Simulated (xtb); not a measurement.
A geometry relaxed with GFN2-xTB in xtb, charge 0, multiplicity 1:

```xyz
7

C     -1.4469     0.5774     0.3844
C     -0.2694     0.0245     0.2404
C      0.8976    -0.4505     0.1246
N      1.9195    -1.1015    -0.0641
H     -2.3569     0.0465     0.1401
H     -1.5651     1.5876     0.7535
H      2.8212    -0.6840     0.1377
```

### Question
Write the SMILES and the bond lengths and angles.

### Answer
`C=C=C=N`
Bonded distances (Å): C1–C2 1.309, C1–H5 1.081, C1–H6 1.082, C2–C3 1.265, C3–N4 1.226, N4–H7 1.014. Bond angles (°): C2–C1–H5 121.7, C2–C1–H6 122.0, H5–C1–H6 116.3, C1–C2–C3 176.8, C2–C3–N4 169.1, C3–N4–H7 119.5.
